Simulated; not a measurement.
# Energy profile

The step: CH₅AlO ([CH3][O][AlH2]) + AsH₃ → AlAsH₄ ([AlH2][AsH2]) + CH₄O ([CH3][OH]) (still joined by a long Al–O bond); bonds formed: O2–H6; dative contacts that become bonds: Al1–As7; bonds broken: H6–As7; bonds weakened to dative contacts: Al1–O2 (atoms numbered as in the saddle structure below).

```xyz
12
angstrom
Al -0.7647 0.7167 1.0817
O 0.4566 -0.5414 0.6198
C 0.1650 -1.8054 0.0569
H -2.2425 0.3273 0.6629
H -0.3527 1.5737 2.3410
H 0.5732 0.4604 -0.2697
As 0.1540 2.0832 -0.9725
H -0.4807 -1.7162 -0.8245
H -0.3445 -2.4333 0.7927
H 1.0972 -2.2931 -0.2341
H 0.0881 1.3319 -2.2840
H 1.6510 2.2960 -0.9700
```

Electronic energies by CCSD(T) at an estimated basis limit (MP2 extrapolated from triple and quadruple zeta, plus CCSD(T) − MP2 in triple zeta), on PBE0-D4/def2-TZVP structures; CH8AlAsO, singlet; no counterpoise correction. Program: an electronic-structure code. Basis: def2-TZVPP and def2-QZVPP. Cores are frozen in the correlated methods. Filled d shells of the heavier atoms are correlated. The def2 sets are not built for correlating such inner shells, so the correlated values are less sure here. Extrapolation: Hartree–Fock as exp(−7.88 √X), correlation as X^−2.97.

(1) Give the profile in kcal/mol, counted from the separated reactants. (An estimate is asked for; the value comes from the calculation.)

No T1 diagnostic of these runs exceeds 0.013.

Answers

(1) Computed:
| point | kcal/mol |
| --- | --- |
| separated: CH5AlO (linked as [CH3][O][AlH2]; Al1, O2, C3, H4, H5, H8, H9, H10; singlet) + AsH3 (H6, As7, H11, H12; singlet) | 0.00 |
| start structure | -8.94 |
| saddle | 15.44 |
| end structure | -6.66 |
| separated: AlAsH4 (linked as [AlH2][AsH2]; Al1, H4, H5, As7, H11, H12; singlet) + CH4O (linked as [CH3][OH]; O2, C3, H6, H8, H9, H10; singlet) | 18.13 |

For scale, one of the runs: CCSD(T)/def2-TZVPP, 264 basis functions, launched by `dft run in.yaml --threads 8 --pin off --events-out ev --progress --plain --max-ram 19148MiB`. The run took 2.2 min on 8 CPU threads of an Arm Neoverse V2 (shared host), with 6.4 GiB of host memory at its peak.
